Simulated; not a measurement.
Consider the formal exchange of groups at a Ge–F bond: `[F][GeH2][F]` + `BC` → `C[BH][GeH2][F]` + H–F.

Calculated with an electronic-structure code (gas phase, PBE0-D4/def2-TZVP geometries, no zero-point term in ΔE). CCSD(T)/CBS adds triple-zeta CCSD(T) − MP2 to the extrapolated MP2 energy (def2 sets, frozen cores). This one scheme is used for every species. Functionals use def2-TZVPP. For Ge outer-core shells are correlated without core-valence functions, which leaves a few kJ/mol of doubt a bond. Scalar relativity is left out up to krypton. One conformer a species, not always the lowest.

`[F][GeH2][F]`:

Z-matrix (Å, degrees):
```
Ge
F 1 1.724
F 1 1.724 2 105.0
H 1 1.527 2 107.9 3 -114.9
H 1 1.527 2 107.9 3 114.9
```

`BC`:

Cartesian coordinates in Å:
```
B 0.286 0.018 0.831
C -0.292 -0.018 -0.605
H 0.484 1.060 1.389
H 0.611 -0.992 1.390
H -0.904 0.842 -0.882
H 0.608 0.036 -1.243
H -0.794 -0.947 -0.880
```

`C[BH][GeH2][F]`:

Cartesian coordinates in Å:
```
C 1.541 -0.323 0.319
B 0.220 0.455 0.538
Ge -1.496 0.000 -0.514
F -2.744 1.182 -0.172
H 1.470 -1.287 -0.187
H 2.129 0.339 -0.340
H 2.142 -0.421 1.227
H 0.191 1.379 1.298
H -2.119 -1.357 -0.120
H -1.334 0.034 -2.049
```

H–F:

```xyz
2

F     0.202    0.409    0.062
H    -0.202   -0.409   -0.062
```

| level | ΔE (eV) |
| --- | --- |
| ωB97M-V | 0.82 |
| PBE0 | 0.71 |

(1) What does CCSD(T)/CBS give? (Best estimate.)

Largest T1 diagnostic among the species: 0.012.

## Answers

(1) Computed: +0.70 eV. The listed levels differ from it by 0.12, 0.01 eV.

In def2-TZVPP, CCSD(T) changes the Hartree–Fock value by −0.31 eV (the triples alone add −0.02 eV) and MP2 changes it by −0.27 eV. The D4 term adds −0.07 eV with B3LYP and −0.04 eV with PBE0; it sums over pairs of atoms, weighted by their polarisabilities, and B3LYP, whose exchange is more repulsive, gets the larger term.

B3LYP here is the variant with VWN-RPA as its local correlation; programs differ in this.

CCSD(T)/CBS has its own doubt, a few kJ/mol and more with outer-core shells, so smaller differences from it don't rank the levels.

Wall times of runs on species here (2 to 10 atoms): PBE0-D4/def2-TZVPP single point (4 runs), 0.15 to 2.4 s each on 2 to 4 threads; B97M-V/def2-TZVPP single point (3 runs), 0.45 to 3.8 s each on 2 threads; wB97M-V/def2-TZVPP single point (4 runs), 0.55 to 10 s each on 2 to 4 threads; CCSD(T)/def2-TZVPP single point (4 runs), 0.25 s to 2.1 min each on 2 to 4 threads; PBE0-D4/def2-TZVP relaxation (4 runs), 0.76 to 26 s each on 2 to 4 threads; PBE0-D4/def2-TZVP vibrational analysis (3 runs), 1.2 to 38 s each on 2 threads. The processor was Arm Neoverse V1 (where recorded). Some hosts were shared, so the times are rough. The program was a development build.
